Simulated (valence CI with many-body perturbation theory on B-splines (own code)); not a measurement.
Forbidden lines of Cn C

Level of theory: relativistic CI+MBPT: three valence electrons over a frozen Dirac-Fock core [Ne], radial functions for each j: 11 s, 11 p, 10 d, 8 f, 5 g, 2 h, with the one-electron correlation potential Σ1 (screened to all orders), the two-electron term Σ2, the three-electron term Σ3, Breit, model QED; selected single and double excitations, second order for the rest, scaled by the run's own slope (own B-spline code, finite nucleus).

No measured spectrum was set against this ion. As an estimate, large intervals hold to a few tenths of a per cent, small ones and those within an open d or f shell to about a per cent. The start configuration was taken from a lighter ion of the sequence.

Lines 1 to 47 of 47 in falling wavelength, among levels below 11639 eV, chosen from the decays that carry over 1 % of a level's rate. Wavelengths and rates use the calculated energies. Electric multipoles are in the length gauge with retardation, E1 and E2 with the static RPA response of the core. M1 uses the relativistic operator with retardation. Weak lines are less certain than strong ones. Lines between different terms over intervals too small for the method are left out, as are lines whose strength nearly cancels. The highest levels of a list are the least certain.

Levels are named by their leading jj configuration (3d3/2^4 stands for four electrons in 3d with j = 3/2), which in mixed levels can hold well under half, so a name can repeat and another be missing. Letters in brackets count levels of one name in rising energy.

| λ vac (Å) | Upper | Lower | Type | A (s⁻¹) | Branch % |
| --- | --- | --- | --- | --- | --- |
| 4.206 | (3s 3p3/2 3d5/2) J=9/2 | (3s 3p1/2 3d5/2) J=5/2 [b] | E2 | 1.45e+09 | 1.1 |
| 4.179 | (3s 3p3/2 3d5/2) J=9/2 | (3s 3p1/2 3d5/2) J=7/2 | M1 | 1.07e+11 | 79.6 |
| 4.179 | (3s 3p3/2 3d5/2) J=9/2 | (3s 3p1/2 3d5/2) J=7/2 | E2 | 8.12e+09 | 6.1 |
| 4.176 | (3s 3p1/2 3p3/2) J=3/2 [a] | (3s 3p1/2^2) J=1/2 | M1 | 1.11e+11 | 7.1 |
| 4.141 | (3s 3p3/2 3d5/2) J=9/2 | (3s 3p1/2 3d5/2) J=5/2 [a] | E2 | 1.56e+10 | 11.6 |
| 4.131 | (3s 3p1/2 3p3/2) J=5/2 | (3s 3p1/2^2) J=1/2 | E2 | 2.07e+10 | 33.7 |
| 4.095 | (3s^2 3p3/2) J=3/2 | (3s^2 3p1/2) J=1/2 | M1 | 1.07e+11 | 46.4 |
| 4.095 | (3s^2 3p3/2) J=3/2 | (3s^2 3p1/2) J=1/2 | E2 | 2.52e+10 | 11.0 |
| 4.076 | (3s 3p3/2 3d5/2) J=1/2 | (3s 3p1/2 3d5/2) J=3/2 | M1 | 1.08e+11 | 1.6 |
| 3.724 | (3s 3p1/2 3p3/2) J=5/2 | (3s^2 3p1/2) J=1/2 | M2 | 9.51e+08 | 1.5 |
| 3.398 | (3s 3p1/2 3d3/2) J=3/2 [a] | (3s^2 3p1/2) J=1/2 | E2 | 1.09e+10 | 3.5 |
| 3.365 | (3s 3p1/2 3d3/2) J=5/2 | (3s^2 3p1/2) J=1/2 | E2 | 4.47e+10 | 40.6 |
| 3.363 | (3p1/2 3d3/2 3d5/2) J=9/2 | (3s 3p1/2 3d5/2) J=5/2 [b] | E2 | 3.39e+10 | 1.1 |
| 3.336 | (3p1/2^2 3d3/2) J=3/2 | (3s 3p1/2^2) J=1/2 | E2 | 6.74e+10 | 14.6 |
| 3.321 | (3p1/2 3d3/2 3d5/2) J=1/2 | (3s 3p1/2 3d5/2) J=5/2 [a] | E2 | 5.03e+10 | 1.4 |
| 2.920 | (3p1/2 3d5/2^2) J=7/2 | (3s 3p1/2 3d5/2) J=3/2 | E2 | 8.16e+10 | 1.3 |
| 2.917 | (3s 3p3/2 3d5/2) J=7/2 [a] | (3s^2 3p3/2) J=3/2 | E2 | 8.56e+10 | 1.2 |
| 2.911 | (3s 3d5/2^2) J=5/2 | (3s^2 3d5/2) J=5/2 | E2 | 8.49e+10 | 1.1 |
| 2.911 | (3p1/2 3d3/2 3d5/2) J=7/2 [a] | (3s 3p1/2 3d3/2) J=5/2 | E2 | 8.88e+10 | 2.5 |
| 2.910 | (3p1/2 3d5/2^2) J=9/2 | (3s 3p1/2 3d5/2) J=5/2 [b] | E2 | 1.03e+11 | 1.9 |
| 2.905 | (3p1/2 3d5/2^2) J=3/2 | (3s 3p1/2 3d5/2) J=3/2 | E2 | 1.52e+11 | 2.2 |
| 2.902 | (3s 3d5/2^2) J=7/2 | (3s^2 3d5/2) J=5/2 | E2 | 2.82e+11 | 3.2 |
| 2.899 | (3p1/2 3d5/2^2) J=5/2 | (3s 3p1/2 3d5/2) J=5/2 [b] | E2 | 1.82e+11 | 2.9 |
| 2.897 | (3p1/2 3d5/2^2) J=9/2 | (3s 3p1/2 3d5/2) J=7/2 | E2 | 1.69e+11 | 3.0 |
| 2.896 | (3s 3p1/2 3d5/2) J=5/2 [b] | (3s^2 3p1/2) J=1/2 | E2 | 1.58e+11 | 5.1 |
| 2.895 | (3p1/2 3d3/2 3d5/2) J=9/2 | (3s 3p1/2 3d3/2) J=5/2 | E2 | 1.30e+11 | 4.3 |
| 2.895 | (3s 3d5/2^2) J=3/2 | (3s^2 3d5/2) J=5/2 | E2 | 2.34e+11 | 2.5 |
| 2.894 | (3s 3p1/2 3d5/2) J=3/2 | (3s^2 3p1/2) J=1/2 | E2 | 1.71e+11 | 3.0 |
| 2.886 | (3p1/2 3d3/2 3d5/2) J=7/2 [a] | (3s 3p1/2 3d3/2) J=3/2 [a] | E2 | 4.20e+10 | 1.2 |
| 2.886 | (3p1/2^2 3d5/2) J=5/2 | (3s 3p1/2^2) J=1/2 | E2 | 1.36e+11 | 4.3 |
| 2.885 | (3p1/2 3d5/2^2) J=7/2 | (3s 3p1/2 3d5/2) J=5/2 [a] | E2 | 1.70e+11 | 2.7 |
| 2.884 | (3s 3p3/2 3d5/2) J=1/2 | (3s^2 3p3/2) J=3/2 | E2 | 1.70e+11 | 2.6 |
| 2.875 | (3p1/2 3d3/2 3d5/2) J=3/2 [a] | (3s 3p1/2 3d3/2) J=3/2 [a] | E2 | 1.06e+11 | 2.0 |
| 2.875 | (3s 3d5/2^2) J=1/2 | (3s^2 3d5/2) J=5/2 | E2 | 1.52e+11 | 1.6 |
| 2.873 | (3p1/2 3d5/2^2) J=1/2 | (3s 3p1/2 3d5/2) J=3/2 | E2 | 1.17e+11 | 1.5 |
| 2.871 | (3p1/2 3d5/2^2) J=3/2 | (3s 3p1/2 3d5/2) J=5/2 [a] | E2 | 8.46e+10 | 1.2 |
| 2.871 | (3p1/2 3d3/2 3d5/2) J=1/2 | (3s 3p1/2 3d3/2) J=3/2 [a] | E2 | 1.20e+11 | 3.3 |
| 2.870 | (3p1/2 3d5/2^2) J=1/2 | (3s 3p1/2 3d5/2) J=5/2 [b] | E2 | 1.58e+11 | 2.0 |
| 2.003 | (3s^2 4p1/2) J=1/2 | (3s^2 3p3/2) J=3/2 | E2 | 2.57e+12 | 1.4 |
| 1.674 | (3s^2 4p3/2) J=3/2 | (3s^2 3p3/2) J=3/2 | E2 | 1.61e+12 | 1.5 |
| 1.188 | (3s^2 4p3/2) J=3/2 | (3s^2 3p1/2) J=1/2 | E2 | 1.53e+12 | 1.4 |
| 1.143 | (3s 3p1/2 4d3/2) J=3/2 [a] | (3s^2 3p1/2) J=1/2 | E2 | 3.49e+12 | 1.1 |
| 1.141 | (3s 3p1/2 4f5/2) J=3/2 | (3s 3p1/2^2) J=1/2 | E2 | 2.85e+13 | 2.2 |
| 1.140 | (3s 3p1/2 4f5/2) J=5/2 [b] | (3s 3p1/2^2) J=1/2 | E2 | 1.65e+13 | 1.1 |
| 1.140 | (3s 3p1/2 4d3/2) J=5/2 | (3s^2 3p1/2) J=1/2 | E2 | 1.59e+13 | 4.0 |
| 1.114 | (3s 3p1/2 4d5/2) J=3/2 | (3s^2 3p1/2) J=1/2 | E2 | 6.93e+12 | 1.2 |
| 1.114 | (3p1/2^2 4d5/2) J=5/2 | (3s 3p1/2^2) J=1/2 | E2 | 7.09e+12 | 1.0 |

Time and hardware: the run behind this took 93 s of wall time on one thread of Intel Xeon Platinum 8259CL (Skylake/Cascade Lake). The host was shared with other jobs.
